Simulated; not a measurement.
Isomers of C2H8GeSi, relaxed with PBE0-D4/def2-TZVP; electronic energies, one conformer each and not always the lowest. Functionals use def2-TZVPP; CBS adds triple-zeta CCSD(T) − MP2 to the MP2 limit of def2-TZVPP and def2-QZVPP.

Outer-core shells of Ge are correlated without core-valence functions. Scalar relativity is left out up to krypton. Spin–orbit coupling is left out.

(1) Order them by energy at frozen-core CCSD(T)/CBS, lowest first. (Estimate.)
A. `C[CH]1[SiH2][GeH2]1`
B. `C[SiH]1[CH2][GeH2]1`
C. `C=[CH][GeH2][SiH3]`
D. `C1[CH2][GeH2][SiH2]1`
E. `C=C[SiH2][GeH3]`
F. `C=[C]([SiH3])[GeH3]`

(2) How do PBE0-D4, ωB97M-V, B3LYP-D4, MP2/CBS(def2) place them (kJ/mol, against `C1[CH2][GeH2][SiH2]1`)? (An estimate is asked.)

Answers

(1) D (0.0 kJ/mol), B (13.8 kJ/mol), E (25.1 kJ/mol), C (36.8 kJ/mol), F (49.0 kJ/mol), A (65.5 kJ/mol).

(2) The program gave:
```tsv
isomer	PBE0-D4	ωB97M-V	B3LYP-D4	MP2/CBS(def2)
`C=[C]([SiH3])[GeH3]`	70.2	52.3	39.2	56.8
`C[CH]1[SiH2][GeH2]1`	67.3	69.4	65.1	65.6
`C=[CH][GeH2][SiH3]`	51.7	41.6	25.5	49.6
`C[SiH]1[CH2][GeH2]1`	14.6	14.1	13.4	12.2
`C=C[SiH2][GeH3]`	36.5	26.8	10.6	38.2
```

B3LYP here is the variant with VWN-RPA as its local correlation; programs differ in this.

Wall times of runs on species here (12 atoms): PBE0-D4/def2-TZVPP single point (6 runs), 2.3 to 3.8 s each; CCSD(T)/def2-TZVPP single point (6 runs), 52 s to 3.5 min each. They ran on 4 threads of various Arm Neoverse and Intel Xeon processors. The hosts were shared, and the program was a development build.
